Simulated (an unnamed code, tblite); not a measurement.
Cost and result up the ladder for GaCl2Me (CH₃Cl₂Ga) (7 atoms). Total charge 0; singlet. Geometry: r2SCAN-D4/def2-SVP.

Cartesian coordinates in Å:
```
Ga -0.140 -0.782 0.489
Cl 1.305 -1.568 1.869
Cl -1.947 -1.936 0.375
C 0.155 0.833 -0.544
H -0.123 1.702 0.073
H -0.467 0.829 -1.450
H 1.217 0.923 -0.813
```

The unnamed code on 4 threads of Arm Neoverse V2 on a shared host; xTB runs through tblite on one thread. Times are rough, summed over both states, and most runs start from the orbitals of an earlier one. PBE0-D4/def2-TZVP serves as the yardstick here, not as an exact answer. The other state is a triplet.

The xTB rows come from tblite.

xTB has no spin-polarisation term.

```csv
level,functions,vertical triplet (eV),difference from PBE0-D4/def2-TZVP (eV)
r2SCAN-D4/def2-TZVP,171,5.55,-0.30
GFN1-xTB,37,6.00,0.15
GFN2-xTB,34,4.58,-1.27
PBE0-D4/def2-TZVP,171,5.85,0.00
PBE-D4/def2-TZVP,171,5.41,-0.44
```

(1) Estimate how long each takes.

Results:

(1) PBE-D4/def2-TZVP 4.5 s; PBE0-D4/def2-TZVP 9.3 s; r2SCAN-D4/def2-TZVP 11 s. On shared hardware such times vary by a factor of up to 3.
